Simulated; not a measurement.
Reaction (formal exchange of groups at the Si–O bond): `B[SiH](F)OC` + `CC` → `B[SiH](F)CC` + CH₃OH

Isolated molecules relaxed with PBE0-D4/def2-TZVP; ΔE leaves out vibrations. CCSD(T)/CBS is the MP2 limit (def2-TZVPP, def2-QZVPP) plus CCSD(T) − MP2 in def2-TZVPP, frozen cores. This one scheme is used for every species. Functionals use def2-TZVPP. B3LYP here is the variant with VWN-RPA as its local correlation; programs differ in this. Each species was taken in one conformer, which may not be the lowest.

```csv
level,ΔE (kJ/mol),difference from CCSD(T)/CBS
PBE-D4,101.7,-11.8
B3LYP-D4,116.6,3.1
ωB97M-V,113.1,-0.4
B2PLYP,120.2,6.7
PBE,103.2,-10.3
r2SCAN,112.5,-1.0
PBE0,106.7,-6.8
B3LYP,119.1,5.6
MP2/def2-TZVPP,117.0,3.5
SCS-MP2/def2-TZVPP,120.3,6.8
CCSD(T)/def2-TZVPP,114.8,1.3
HF/def2-QZVPP,133.7,20.2
MP2/def2-QZVPP,116.7,3.2
SCS-MP2/def2-QZVPP,119.9,6.4
MP2/CBS(def2),115.7,2.2
CCSD/CBS(def2),115.6,2.1
CCSD(T)/CBS,113.5,0
```

Largest T1 diagnostic among the species: 0.012.

From PBE to PBE0 (25 % exact exchange), in def2-TZVPP and without D4, ΔE moves by +3.5 kJ/mol. In def2-TZVPP, CCSD(T) changes the Hartree–Fock value by −17.8 kJ/mol (the triples alone add −2.0 kJ/mol) and MP2 changes it by −15.6 kJ/mol.

CCSD(T)/CBS has its own doubt, a few kJ/mol and more with outer-core shells, so smaller differences from it don't rank the levels.

Wall-clock times of runs on species here (6 to 13 atoms): PBE0-D4/def2-TZVPP single point (4 runs), 0.65 to 2.7 s each on 2 to 4 threads; CCSD(T)/def2-QZVPP single point (2 runs), 87 s to 4.8 min each on 2 threads. The processor was Arm Neoverse V2 (where recorded). Some hosts were shared, so the times are rough. The program was a development build.
